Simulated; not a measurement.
A geometry optimisation was started from the structure below. C2H7ClSi (intended: SMILES C[C@@H]([SiH3])Cl), every atom displaced at random, sigma 0.10 A.

```xyz
11

C     -1.1337    -0.5384     0.1560
C     -0.3564     0.3347    -0.0635
Si     1.4691     0.3658    -0.1269
Cl    -0.9059     0.8404    -1.9369
H     -0.8639    -0.9112     1.5077
H     -1.0246    -1.4606    -0.2639
H     -2.2137    -0.5005     0.2926
H     -0.7182     1.3087     0.4563
H      1.8312    -0.0687     1.4905
H      1.7084    -0.8561    -0.9964
H      2.2076     1.4858    -0.5153
```
Charge 0, spin multiplicity 1.

Problem. Does this structure survive relaxation with PBE0/def2-TZVP, restricted, and what comes out?

Solution. After 9 energy evaluations the energy has fallen by 443.5 kJ/mol and the intended bonds are there. Against the start: Newly counted as bonds: C1–H5 (1.43 → 1.09 Å), Si3–H9 (1.71 → 1.49 Å). The end point (C1): minimum.

Final geometry:
```xyz
11

C     -1.2045    -0.6882     0.3440
C     -0.4052     0.5088    -0.1264
Si     1.4699     0.2650    -0.0792
Cl    -0.8333     0.9149    -1.8297
H     -0.9710    -0.8999     1.3918
H     -0.9692    -1.5773    -0.2446
H     -2.2774    -0.5010     0.2636
H     -0.6747     1.3955     0.4517
H      1.8831    -0.0313     1.3212
H      1.8285    -0.8833    -0.9489
H      2.1537     1.4967    -0.5433
```

Bonds are judged by distance (1.2 times the sum of covalent radii, 1.32 for bridging hydrogen, 1.5 where pieces are held stiffly; atoms across a flat four-ring of two O, N, S or halogen bridges, and doubly bridged s-block atoms, are not joined).
